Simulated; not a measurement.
Reaction (substitution at a C–O bond): `OC(F)=[Se]` + HCl → `FC(Cl)=[Se]` + H₂O

Calculated with an electronic-structure code (gas phase, PBE0-D4/def2-TZVP geometries, no zero-point term in ΔE). CBS: MP2 limit from def2 TZ/QZ plus the TZ coupled-cluster correction, frozen cores. This one scheme is used for every species. DFT in def2-TZVPP. B3LYP here is the variant with VWN-RPA as its local correlation; programs differ in this. For Se outer-core shells are correlated without core-valence functions, which leaves a few kJ/mol of doubt a bond. Scalar relativity is left out up to krypton. Each species was taken in one conformer, which may not be the lowest.

| level | ΔE (kJ/mol) |
| --- | --- |
| B3LYP | 59.7 |
| CCSD/def2-TZVPP | 61.9 |
| HF/CBS(def2) | 86.8 |
| CCSD/CBS(def2) | 54.6 |

Task: What does CCSD(T)/CBS give? (Best estimate.)

Result: the program gave: +49.5 kJ/mol. The listed levels differ from it by 10.2, 12.4, 37.3, 5.1 kJ/mol.

Largest T1 diagnostic among the species: 0.016.

From r2SCAN to r2SCAN0 (25 % exact exchange), in def2-TZVPP and without D4, ΔE moves by +5.4 kJ/mol. In def2-TZVPP, CCSD(T) changes the Hartree–Fock value by −31.4 kJ/mol (the triples alone add −5.2 kJ/mol) and MP2 changes it by −40.1 kJ/mol.

CCSD(T)/CBS has its own doubt, a few kJ/mol and more with outer-core shells, so smaller differences from it don't rank the levels.

Wall times of runs on species here (2 to 5 atoms): PBE0-D4/def2-TZVPP single point (4 runs), 0.2 to 2.5 s each; PBE0-D4/def2-TZVP vibrational analysis (4 runs), 0.8 to 70 s each. They ran on 2 threads of Arm Neoverse V1 or Intel Xeon Platinum 8559C (where recorded). Some hosts were shared, so the times are rough. The program was a development build.
